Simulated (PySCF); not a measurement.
Nuclear repulsion and electron count by hand

System: CH$_{2}$Cl$_{2}$, charge +1, doublet, geometry from GFN2-xTB (a state made from the parent by changing its charge; the spin is typed, not shown lowest). Level: MP2/def2-SVPD run with PySCF. Sums are taken with unrounded values, so a last digit can differ.

Coordinates (Å):

```
atom         x         y         z
----  --------  --------  --------
Cl1   -1.48131   0.22252  -0.01946
C2    -0.00650  -0.72482   0.05476
Cl3    1.48507   0.19646  -0.01219
H4    -0.01402  -1.32008   0.98799
H5    -0.01086  -1.45356  -0.77843
```

### Question
Work out the nuclear repulsion energy and the numbers of alpha and beta electrons.

### Answer
In atomic units each pair adds Z_i Z_j / r_ij, with r in bohr (1 bohr = 0.529177 Å).
| pair | r (Å) | r (bohr) | Z_i Z_j | term (Eh) |
|---|---|---|---|---|
| Cl1-C2 | 1.7544 | 3.3154 | 102 | 30.7656 |
| Cl1-Cl3 | 2.9665 | 5.6059 | 289 | 51.5529 |
| Cl1-H4 | 2.3553 | 4.4509 | 17 | 3.8194 |
| Cl1-H5 | 2.3553 | 4.4509 | 17 | 3.8194 |
| C2-Cl3 | 1.7544 | 3.3154 | 102 | 30.7656 |
| C2-H4 | 1.1069 | 2.0918 | 6 | 2.8683 |
| C2-H5 | 1.1069 | 2.0918 | 6 | 2.8683 |
| Cl3-H4 | 2.3553 | 4.4509 | 17 | 3.8194 |
| Cl3-H5 | 2.3553 | 4.4509 | 17 | 3.8194 |
| H4-H5 | 1.7715 | 3.3476 | 1 | 0.2987 |
The sum is 134.3973 Eh; PySCF gives 134.3973 Eh. The atomic numbers add up to 42, so at charge +1 there are 41 electrons; multiplicity 2 means 1 unpaired, so 21 alpha and 20 beta.
